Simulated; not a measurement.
Values are calculated unless marked as measured or tabulated.
No IV, 99 electrons, occupied as [Hg] 5f13 6p4 7p2 (not the ground configuration). Level of theory: scalar-relativistic Kohn-Sham, SOGGA, spin-polarised, spherical densities, point nucleus; open shells are filled with parallel spins first (spin-orbit coupling, left out, can overturn this in heavy ions) (a radial shooting solver on a logarithmic mesh with Libxc functionals).

Local quantities along the radius. ELF = 1/(1 + alpha^2) is the electron localisation function; alpha = (tau - tau_W)/tau_unif compares the Pauli kinetic energy density with that of the uniform gas (summed over spins); -r V(r) is the screened charge that the Kohn-Sham potential of spin up presents (atomic units); s = |grad rho|/(2 (3 pi^2)^(1/3) rho^(4/3)) is the reduced gradient. tau is taken from the large components.

| r (bohr) | ELF | alpha | -r V(r) | s |
|---|---|---|---|---|
| 0.0004909 | 1.000 | 0.01280 | 101.7 | 1.423 |
| 0.0006707 | 1.000 | 0.01491 | 101.5 | 1.187 |
| 0.0009236 | 1.000 | 0.01792 | 101.3 | 1.005 |
| 0.001262 | 1.000 | 0.02223 | 101.0 | 0.8746 |
| 0.001738 | 0.999 | 0.02910 | 100.7 | 0.7816 |
| 0.002374 | 0.998 | 0.04029 | 100.2 | 0.7246 |
| 0.003269 | 0.996 | 0.06119 | 99.48 | 0.6975 |
| 0.004466 | 0.990 | 0.1021 | 98.59 | 0.7001 |
| 0.006151 | 0.963 | 0.1966 | 97.40 | 0.7294 |
| 0.008403 | 0.850 | 0.4207 | 95.87 | 0.7660 |
| 0.01157 | 0.538 | 0.9261 | 93.85 | 0.7379 |
| 0.01581 | 0.336 | 1.407 | 91.33 | 0.5327 |
| 0.02177 | 0.471 | 1.061 | 88.09 | 0.3058 |
| 0.02974 | 0.713 | 0.6340 | 84.17 | 0.3102 |
| 0.04063 | 0.711 | 0.6372 | 79.37 | 0.4318 |
| 0.05596 | 0.413 | 1.192 | 73.46 | 0.4447 |
| 0.07644 | 0.434 | 1.142 | 66.78 | 0.2141 |
| 0.1053 | 0.696 | 0.6603 | 59.05 | 0.2845 |
| 0.1438 | 0.474 | 1.054 | 50.80 | 0.4353 |
| 0.1981 | 0.415 | 1.186 | 41.98 | 0.1734 |
| 0.2706 | 0.711 | 0.6382 | 33.54 | 0.2979 |
| 0.3726 | 0.419 | 1.178 | 25.65 | 0.5426 |
| 0.5091 | 0.431 | 1.149 | 18.98 | 0.2397 |
| 0.701 | 0.629 | 0.7687 | 13.18 | 0.3640 |
| 0.9577 | 0.475 | 1.052 | 9.010 | 0.5051 |
| 1.319 | 0.471 | 1.061 | 6.469 | 0.6769 |
| 1.802 | 0.258 | 1.694 | 5.045 | 1.233 |
| 2.462 | 0.060 | 3.957 | 4.159 | 1.079 |
| 3.39 | 0.607 | 0.8051 | 4.086 | 0.9225 |
| 4.631 | 0.503 | 0.9941 | 3.587 | 2.661 |
| 6.378 | 0.046 | 4.539 | 3.402 | 9.493 |
| 8.713 | 0.000 | 68.83 | 3.108 | 55.73 |

On this mesh the ELF has minima near r = 0.016, 0.066, 0.17, 0.43, 1.1, 2.5 bohr, which separate the shells, and maxima near 0.035 (0.75), 0.11 (0.70), 0.27 (0.71), 0.70 (0.63), 1.3 (0.47), 4.0 (0.65).

Cost: the run behind this needed 0.55 s (wall time) on one thread of Arm Neoverse N1. The host was shared with other jobs, which can slow a run.
